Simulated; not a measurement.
Results at the PBE0-D4/def2-TZVP geometry: HOMO–LUMO gap (ωB97M-V/def2-TZVPP) 11.19 eV; HOMO energy (PBE/def2-TZVPP) -5.79 eV; HOMO energy (B3LYP/def2-TZVPP) -6.96 eV.

Problem. Which molecule gave them?
A. `COC(O)[SeH]`
B. `BC#CN`
C. `CC1=NB1`
D. `C=C([SiH3])BN`

Solution. C. The others give `C=C([SiH3])BN`: 11.05, -6.64, -7.52; `BC#CN`: 9.95, -5.99, -6.85; `COC(O)[SeH]`: 10.86, -5.60, -6.56.

B3LYP here is the variant with VWN-RPA as its local correlation; programs differ in this.

Wall-clock times of runs on species here: PBE0-D4/def2-TZVP vibrational analysis (4 runs), 57 s to 3.3 min each. They ran on 2 to 4 threads of various AMD EPYC and Arm Neoverse processors. Shared hosts; development build.
